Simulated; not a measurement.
All-electron atom: Bk in [Rn] 5f(up 4.5, down 4.5) 7s2 (fractional occupations, a model configuration).

Method: scalar-relativistic Kohn-Sham, BLYP, spin-polarised, spherical densities, finite nucleus; Fermi nuclear charge, rms radius 5.82 fm (estimated from 0.836 A^(1/3) + 0.57 fm); computed with a radial shooting solver on a logarithmic mesh with Libxc functionals.

Energy parts (eV):
| part | energy |
|---|---|
| total | -872109.97 |
| kinetic | 1048827.44 |
| electron-nucleus | -2228991.46 |
| Hartree | 322233.92 |
| exchange-correlation | -14179.87 |

Orbitals (lengths in bohr, moments of r in powers of bohr):
orbital  occ.  eigenvalue (eV)      <r>       <r^4>
1s          2        -132068.5  0.01260   1.471e-07
2s          2        -25209.14  0.05284  0.00001959
2p          6        -20542.93  0.04999  0.00001886
3s          2        -6471.627   0.1365   0.0006890
3p          6        -5191.995   0.1419   0.0008567
3d         10        -4168.264   0.1295   0.0006664
4s          2        -1698.021   0.2939     0.01355
4p          6        -1280.797   0.3188     0.01932
4d         10        -891.2925   0.3298     0.02389
4f         14        -489.8897   0.3214     0.02527
5s          2        -384.6102   0.6011      0.2278
5p          6        -252.1724   0.6795      0.3821
5d         10        -121.1644   0.7892      0.7540
6s          2         -54.0746    1.329       5.665
6p          6         -23.5444    1.689       16.08
7s          2          -3.8445    3.981       529.5
5f          9          -3.3636    1.253       11.34

The highest occupied level is 5f at -3.364 eV. Summed over all electrons, <r^2> = 92.77 bohr^2, which gives a Langevin (diamagnetic) susceptibility term of -73.5 x 10^-6 cm^3/mol. The density falls to 0.001 e/bohr^3 at r = 5.10 bohr.

Run time: the calculation behind this took 0.56 s of wall time on one thread (processor not recorded).
